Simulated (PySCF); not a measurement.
A GIAO shielding run with PySCF 2.14 (density fitting, non-relativistic, gas phase) on SMILES CCC[Si](P)(P)Cl, C3H11ClP2Si:

```
$ OMP_NUM_THREADS=1 python probes_run.py task.json out

{"job": {"kind": "nmr", "xc": "PBE0", "basis": "pcSseg-1"}, "charge": 0, "multiplicity": 1}
C      1.865971     0.332465     0.759728
C      1.561210    -0.762359    -0.251961
C      0.591549    -0.294356    -1.331903
Si    -1.168990     0.053591    -0.662144
P     -1.719744    -1.725364     0.644989
P     -1.276374     2.159989     0.203605
Cl    -2.436649     0.020035    -2.277401
H      0.963101     0.629228     1.292430
H      2.266368     1.211232     0.258916
H      2.596474    -0.010510     1.488887
H      1.131796    -1.628108     0.263496
H      2.493822    -1.087824    -0.719782
H      0.517754    -1.063737    -2.102444
H      0.988948     0.600241    -1.813923
H     -1.294993    -1.132559     1.824180
H     -3.031130    -1.322128     0.845365
H     -1.409824     1.747978     1.522198
H     -2.648047     2.278504     0.044107
```

Hardware: 1 thread of an Arm Neoverse V2, shared host. The job also computes population analyses, field gradients.

**Question.** How large is the calculation?

**Answer.** 90 electrons, 202 basis functions and 1143 auxiliary functions.

**Question.** How long does it take, and how much memory does it need?

**Answer.** 36 s of wall time, with 12 SCF cycles and 4 response iterations; peak memory 1 GiB. Times on a shared host scatter by some tens of per cent.
